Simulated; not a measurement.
Program: an electronic-structure code.

input.yaml

```yaml
accuracy: low
crystal:
  lattice:
    - [8.203132, 0.0, 0.0]
    - [0.0, 8.203132, 0.0]
    - [0.0, 0.0, 8.203132]
  atoms:
    - { symbol: C, position: [0.7820306, 0.4779992, 0.11822959] }
    - { symbol: C, position: [0.789086, 0.65968813, 0.13811998] }
    - { symbol: H, position: [0.79113291, 0.44392368, -0.01569267] }
    - { symbol: H, position: [0.86341365, 0.38928412, 0.18479934] }
    - { symbol: H, position: [0.66827829, 0.44525157, 0.17366283] }
    - { symbol: H, position: [0.86440658, 0.71901489, 0.23872469] }
    - { symbol: H, position: [0.8325092, 0.7109423, 0.03392293] }
    - { symbol: H, position: [0.6626889, 0.71160373, 0.16167379] }
    - { symbol: Si, position: [0.86593811, 0.21020621, 0.76165437] }
    - { symbol: H, position: [0.96782277, 0.3560483, 0.82654079] }
    - { symbol: H, position: [0.9691559, 0.08133339, 0.83387897] }
    - { symbol: H, position: [0.6990771, 0.20479359, 0.83372861] }
    - { symbol: H, position: [0.86067352, 0.23585992, 0.59212901] }
    - { symbol: Si, position: [0.34139085, 0.21895136, 0.62782802] }
    - { symbol: H, position: [0.47112372, 0.08515182, 0.56155375] }
    - { symbol: H, position: [0.21703937, 0.19214612, 0.49720341] }
    - { symbol: H, position: [0.26172529, 0.14758533, 0.78591599] }
    - { symbol: H, position: [0.4195801, 0.39036506, 0.64038929] }
    - { symbol: Si, position: [0.26597815, 0.64266107, -0.02239322] }
    - { symbol: H, position: [0.30684618, 0.8023943, -0.06819274] }
    - { symbol: H, position: [0.41641722, 0.56447084, 0.03434384] }
    - { symbol: H, position: [0.17769177, 0.61724061, 0.12737576] }
    - { symbol: H, position: [0.15217634, 0.56664537, -0.15940837] }
    - { symbol: Si, position: [0.649445, 0.73201953, 0.545668] }
    - { symbol: H, position: [0.68036086, 0.59089008, 0.66895382] }
    - { symbol: H, position: [0.51469122, 0.82323268, 0.63379438] }
    - { symbol: H, position: [0.78809201, 0.83987886, 0.54377272] }
    - { symbol: H, position: [0.5741042, 0.70126376, 0.38139343] }
    - { symbol: Si, position: [0.52030378, 0.03944847, 0.07560386] }
    - { symbol: H, position: [0.35776864, -3.309e-05, 0.12824226] }
    - { symbol: H, position: [0.63755372, -0.02283594, 0.20223048] }
    - { symbol: H, position: [0.52363073, -0.04307388, -0.09548623] }
    - { symbol: H, position: [0.52628808, 0.21448182, 0.10352452] }
basis:
  ecutwfc: 420.0
kpoints:
  mp_grid: { grid: [1, 1, 1] }
hamiltonian:
  xc: pbe
  dispersion: d3bj
scf:
  occupations: { method: fermi_dirac, width: 0.05 }
  lower_state_search: "off"
  max_iter: 81
md:
  timestep: 0.5
  n_steps: 25
  ensemble: nvt_langevin
  temperature: 700.0
  initial_velocities: maxwell_boltzmann
  seed: 870945
  friction: 0.01
  masses: [{ species: C, mass: 0.0 }]
```

Run as:

```bash
$ dft run input.yaml --threads 1 --pin off --max-ram 3072MiB --backend cpu --events-out ev --progress --plain --runs-dir out
```

Q: Does this input run?

A: The input was rejected before any iteration.

```
Error: invalid value for `md.masses[].mass`: must be finite and > 0; got 0 u
```

Timing: the PBE-D3(BJ) dynamics run behind this (33 atoms in its input) lasted 0.02 s of wall time on one thread of Intel Xeon 6975P-C (Granite Rapids). The host was shared, so the time is rough. The program was a development build.
